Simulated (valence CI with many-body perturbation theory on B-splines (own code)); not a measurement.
**Questions on Fm87+**

Calculated by relativistic CI+MBPT: three valence electrons over a frozen Dirac-Fock core [Ne], a basis of 11 s, 11 p, 9 d, 7 f, 5 g, 2 h, 1 i functions for each j, with the one-electron correlation potential Σ1 (screened to all orders), the two-electron term Σ2, the three-electron term Σ3, Breit, model QED; selected single and double excitations, second order for the rest (own B-spline code, finite nucleus).

No measured spectrum was set against this ion. As an estimate, large intervals hold to a few tenths of a per cent, small ones and those within an open d or f shell to about a per cent.

Levels are named by their leading jj configuration (3d3/2^4 stands for four electrons in 3d with j = 3/2), which in mixed levels can hold well under half, so a name can repeat and another be missing.

Rates and lifetimes use the calculated energies. Strong lines usually hold to 10 to 20 %, long lifetimes can be off by a factor of two.

What is the ground level?

(3s^2 3p1/2) J=1/2, composition 100 % 3s2.3p 2P°, g = 0.626.

What are the static dipole polarisabilities of the lowest levels?

(3s^2 3p1/2) J=1/2 0.000525 bohr³, of which the core gives 1.07e-05.

Where does the other parity begin?

At (3s 3p1/2^2) J=1/2, 281.1 eV.

Among levels below 4653.3 eV, which E1 lines absorb most strongly from the ground level?

to (3s^2 3d3/2) J=3/2 at 0.6271 nm, f = 0.888; to (3s 3p1/2 3p3/2) J=1/2 at 0.6429 nm, f = 0.325; to (3s 3p1/2 3p3/2) J=3/2 at 0.6507 nm, f = 0.0800.

How well does LS coupling describe the low levels?

Among the lowest 20 levels the leading LS term, summed over configurations, holds 60 % on average. For single configurations the figures are 56 % in LS and 92 % in jj coupling. Terms mix most in the J = 5/2 level at 2852.8 eV, where the leading one holds 37 %.

The run behind this needed 96 s on one thread of Arm Neoverse V1. The host was shared with other jobs, which can slow a run.
